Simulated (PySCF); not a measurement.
# Am⁸¹⁺ (americium, charge +81) across methods

[Ne] 3s2 3p2, high-spin 3P determinant. Calculation: PySCF 2.14, in an even-tempered Gaussian basis (16 s from 30 bohr⁻², ratio 2.5; 13 p from 38 bohr⁻², ratio 2.5; 4 d from 140 bohr⁻², ratio 2.7; 4 f from 220 bohr⁻², ratio 2.7); the spin-free X2C one-electron Hamiltonian (Gaussian nucleus).

```json
{"method": "M06-2X", "E (hartree)": "-21349.96", "mean ε 3s α (eV)": "-12672.7", "mean ε 3s β (eV)": "-12613.8", "mean ε 3p α (eV)": "-11515.8", "Σ⟨r²⟩ (bohr²)": "0.1063", "⟨S²⟩": "2.000"}
{"method": "PBE", "E (hartree)": "-21349.34", "mean ε 3s α (eV)": "-12622.7", "mean ε 3s β (eV)": "-12586.6", "mean ε 3p α (eV)": "-11472.6", "Σ⟨r²⟩ (bohr²)": "0.1063", "⟨S²⟩": "2.000"}
{"method": "r2SCAN", "E (hartree)": "-21348.22", "mean ε 3s α (eV)": "-12633.5", "mean ε 3s β (eV)": "-12586.7", "mean ε 3p α (eV)": "-11479.2", "Σ⟨r²⟩ (bohr²)": "0.1063", "⟨S²⟩": "2.000"}
{"method": "r2SCAN0", "E (hartree)": "-21347.53", "mean ε 3s α (eV)": "-12658.0", "mean ε 3s β (eV)": "-12603.3", "mean ε 3p α (eV)": "-11498.5", "Σ⟨r²⟩ (bohr²)": "0.1063", "⟨S²⟩": "2.000"}
{"method": "UHF", "E (hartree)": "-21344.86391", "mean ε 3s α (eV)": "-12730.2", "mean ε 3s β (eV)": "-12651.3", "mean ε 3p α (eV)": "-11555.1", "Σ⟨r²⟩ (bohr²)": "0.1063", "⟨S²⟩": "2.000"}
{"method": "PBE0", "E (hartree)": "-21348.36", "mean ε 3s α (eV)": "-12649.9", "mean ε 3s β (eV)": "-12603.3", "mean ε 3p α (eV)": "-11493.6", "Σ⟨r²⟩ (bohr²)": "0.1063", "⟨S²⟩": "2.000"}
{"method": "LDA", "E (hartree)": "-21331.76", "mean ε 3s α (eV)": "-12615.0", "mean ε 3s β (eV)": "-12581.6", "mean ε 3p α (eV)": "-11468.2", "Σ⟨r²⟩ (bohr²)": "0.1063", "⟨S²⟩": "2.000"}
```

Spin-orbit coupling is strong in this species (close to jj coupling), so the high-spin LS determinant is a model state, not a physical level.
